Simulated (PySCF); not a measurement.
In(F)2(Cl)(SH2) (ClF₂H₂InS), SMILES S.[F][In]([F])[Cl] (of its parts, which are bonded in the computed structure), neutral, multiplicity 1.

The structure is a stationary point at PBE-D3(BJ)/def2-SVP. The def2 effective core potentials stand for the cores of In; spin–orbit coupling is left out.

All values below come from PBE-D3(BJ)/def2-SVP run with PySCF.

Frequencies are harmonic and unscaled.

A small imaginary wavenumber (i) marks a very flat motion, where grid noise or a shallow saddle decides the sign.

```
mode  ν (cm⁻¹)  IR (km/mol)  Raman (Å⁴/amu)  depolarisation  moving atoms (share of kinetic energy)
----  --------  -----------  --------------  --------------  --------------------------------------
1           8i          0.0             1.0            0.75         F 49 %, S 21 %, In 14 %, H 10 %
2           57          0.7             3.1            0.68                Cl 38 %, S 38 %, In 16 %
3           95          7.8             1.3            0.75                F 56 %, Cl 29 %, In 13 %
4          121         34.7             1.4            0.69                          F 84 %, In 9 %
5          149         70.5             0.1            0.72                         F 68 %, In 22 %
6          189          7.4             2.6            0.14                         S 74 %, In 18 %
7          285         24.1             0.3            0.75                                  H 92 %
8          362         40.7            14.0            0.22                        Cl 77 %, In 17 %
9          472         92.3            16.8            0.39                           H 85 %, F 8 %
10         484         10.6             5.9            0.75                          H 81 %, F 16 %
11         564         33.3            10.6            0.03                         F 82 %, In 12 %
12         584         43.8             4.6            0.75                 F 69 %, In 17 %, H 14 %
13        1159          0.7            12.3            0.72                                  H 97 %
14        2526         29.6            95.0            0.01                                  H 97 %
15        2544         33.2            43.9            0.75                                  H 97 %
```
